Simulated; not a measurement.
`C/C([SiH3])=C\N` + H₂S → `C/C(S)=C/N` + SiH₄  (substitution at a C–Si bond)

Computed with an electronic-structure code on PBE0-D4/def2-TZVP structures; ΔE is electronic, products minus reactants. CBS: MP2 limit from def2 TZ/QZ plus the TZ coupled-cluster correction, frozen cores. This one scheme is used for every species. Double bonds are as drawn, so ΔE can hold a change between cis and trans. DFT in def2-TZVPP. B3LYP here is the variant with VWN-RPA as its local correlation; programs differ in this. Each species was taken in one conformer, which may not be the lowest.

| level | ΔE (kJ/mol) | difference from CCSD(T)/CBS |
| --- | --- | --- |
| PBE-D4 | 32.1 | -6.5 |
| r2SCAN-D4 | 36.5 | -2.1 |
| B3LYP-D4 | 35.4 | -3.2 |
| ωB97X-V | 35.5 | -3.1 |
| ωB97M-V | 38.2 | -0.4 |
| B2PLYP | 35.7 | -2.9 |
| PBE0 | 34.2 | -4.4 |
| B3LYP | 34.6 | -4.0 |
| HF/def2-TZVPP | 38.7 | 0.1 |
| MP2/def2-TZVPP | 37.0 | -1.6 |
| CCSD/def2-TZVPP | 40.0 | 1.4 |
| CCSD(T)/def2-TZVPP | 38.4 | -0.2 |
| HF/def2-QZVPP | 39.4 | 0.8 |
| MP2/def2-QZVPP | 37.4 | -1.2 |
| HF/CBS(def2) | 39.5 | 0.9 |
| MP2/CBS(def2) | 37.2 | -1.4 |
| CCSD(T)/CBS | 38.6 | 0 |

Largest T1 diagnostic among the species: 0.012.

CCSD(T)/CBS has its own doubt, a few kJ/mol and more with outer-core shells, so smaller differences from it don't rank the levels.

Wall times of runs on species here (3 to 14 atoms): B97M-V/def2-TZVPP single point (2 runs), 0.55 to 2 s each on 2 threads; CCSD(T)/def2-TZVPP single point (4 runs), 0.3 s to 3.6 min each on 2 to 4 threads. They ran on Arm Neoverse V1 or Arm Neoverse V2 (where recorded). Some hosts were shared with other jobs. The program was a development build.
